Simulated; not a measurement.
Species: Tl III. Configuration: [Xe] 4f14 5d10 6d1 (not the ground configuration). Method: scalar-relativistic Kohn-Sham, exchange-only B88, spin-polarised, spherical densities, finite nucleus; open shells are filled with parallel spins first (spin-orbit coupling, left out, can overturn this in heavy ions); Fermi nuclear charge, rms radius 5.4759 fm; computed with a radial shooting solver on a logarithmic mesh with Libxc functionals.

Normalised radial functions P(r) = r R(r), r in bohr:

| r | 4f down | 6d up |
|---|---|---|
| 0.003046 | 0.0000 | 0.0001 |
| 0.004194 | 0.0000 | 0.0001 |
| 0.005776 | 0.0000 | 0.0003 |
| 0.007891 | 0.0001 | 0.0007 |
| 0.01087 | 0.0002 | 0.0016 |
| 0.01496 | 0.0007 | 0.0035 |
| 0.02061 | 0.0022 | 0.0076 |
| 0.02838 | 0.0066 | 0.0156 |
| 0.03908 | 0.0191 | 0.0299 |
| 0.05339 | 0.0508 | 0.0509 |
| 0.07353 | 0.1276 | 0.0757 |
| 0.1013 | 0.2890 | 0.0889 |
| 0.1394 | 0.5743 | 0.0652 |
| 0.192 | 0.9710 | -0.0099 |
| 0.2623 | 1.3452 | -0.0999 |
| 0.3613 | 1.5071 | -0.1258 |
| 0.4975 | 1.3171 | -0.0280 |
| 0.6852 | 0.8793 | 0.1372 |
| 0.9436 | 0.4329 | 0.2346 |
| 1.289 | 0.1532 | 0.1743 |
| 1.775 | 0.0343 | -0.0335 |
| 2.445 | 0.0044 | -0.3026 |
| 3.367 | 0.0003 | -0.5083 |
| 4.636 | 0.0000 | -0.5157 |
| 6.334 | 0.0000 | -0.3125 |
| 8.723 | 0.0000 | -0.1000 |
| 12.01 | 0.0000 | -0.0143 |

4f down: eigenvalue -135.21 eV, 0 radial nodes, <r> = 0.468 bohr, 90 % of the charge inside 0.745 bohr. 6d up: eigenvalue -9.510 eV, 3 radial nodes at r = 0.186, 0.527, 1.70 bohr, <r> = 4.44 bohr, 90 % of the charge inside 6.39 bohr.

Run time: the run behind this took 0.27 s (wall time) on one thread (processor not recorded).
